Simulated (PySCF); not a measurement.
Predicted microwave data (PBE0/pcSseg-1 in PySCF (dipole) on a GFN2-xTB geometry, gas phase) for one isomer of C11H12:

| Quantity | Value |
| --- | --- |
| Rotational constants | A = 1936, B = 805.7, C = 679.4 MHz |
| Dipole components | \|μa\| = 0.18 D, \|μb\| = 0.19 D, \|μc\| = 0.23 D |
| Inertial defect | -144.48 u·Å² |
| κ | -0.80 |

Problem. Which structure is it? (One computed conformer of each.)
A. `C=CC#C/C=C/C#CC(C)C`
B. `[CH:1]#[C:2][c:3]1[cH:4][cH:5][cH:6][cH:7][c:8]1[CH2:9][CH2:10][CH3:11]` with C7–C8–C9–C10 -102°, C8–C9–C10–C11 63°
C. `C#CC#C[C@@H]1C[C@@H]2CC[C@H]1C2`
D. `[CH2:1]=[CH:2][C:3]1=[CH:4][C@@H:5]2[C:6]([C:7](=[CH2:8])[CH3:9])=[CH:10][C@H:11]12` with C1–C2–C3–C4 177°, C5–C6–C7–C8 -2°
E. `[CH2:1]=[CH:2][C@@H:3]([CH3:4])[c:5]1[cH:6][cH:7][cH:8][c:9]2[c:10]1[CH2:11]2` with C1–C2–C3–C4 120°, C2–C3–C5–C6 153°
F. `[CH2:1]=[C:2]1[CH2:3][CH2:4][C@H:5]1[c:6]1[cH:7][cH:8][cH:9][cH:10][cH:11]1` with C4–C5–C6–C7 -118°

Solution. E. It is C=C[C@@H](C)c1cccc2c1C2, an asymmetric top, point group C1. The candidates at the same level (rigid rotor, commonest isotopes):

| SMILES | A (MHz) | B (MHz) | C (MHz) | μa (D) | μb (D) | μc (D) | Δ (u·Å²) | point group | rotor |
| --- | --- | --- | --- | --- | --- | --- | --- | --- | --- |
| C=C1CC[C@H]1c1ccccc1 | 2446 | 717.5 | 688.7 | 0.30 | 0.28 | 0.27 | -177.07 | C1 | near-prolate asymmetric top |
| C=C[C@@H](C)c1cccc2c1C2 | 1936 | 805.7 | 679.4 | 0.18 | 0.19 | 0.23 | -144.48 | C1 | asymmetric top |
| C#CC#C[C@@H]1C[C@@H]2CC[C@H]1C2 | 2814 | 592.3 | 572.1 | 1.58 | 0.06 | 0.03 | -149.48 | C1 | near-prolate asymmetric top |
| C=CC1=C[C@@H]2C(C(=C)C)=C[C@H]12 | 2651 | 654.9 | 591.0 | 0.14 | 0.29 | 0.17 | -107.26 | C1 | near-prolate asymmetric top |
| C=CC#C/C=C/C#CC(C)C | 4926 | 265.9 | 256.4 | 0.87 | 0.11 | 0.12 | -32.74 | C1 | near-prolate asymmetric top |
| C#Cc1ccccc1CCC | 1375 | 1080 | 688.5 | 0.10 | 0.47 | 0.05 | -101.24 | C1 | asymmetric top |

`C#Cc1ccccc1CCC` has B 34 % too high; `C=C1CC[C@H]1c1ccccc1` has A 26 % too high; `C#CC#C[C@@H]1C[C@@H]2CC[C@H]1C2` has A 45 % too high; `C=CC#C/C=C/C#CC(C)C` has A 155 % too high; `C=CC1=C[C@@H]2C(C(=C)C)=C[C@H]12` has A 37 % too high. No structure here is proved a minimum.

Run times: 6 timed runs behind this (PBE0/pcSseg-1 NMR shielding; inputs of 23 atoms) needed 48 s to 3.3 min of wall time each (median 64 s), on one thread of various Arm Neoverse and Intel Xeon processors (where recorded). Some hosts were shared with other jobs.
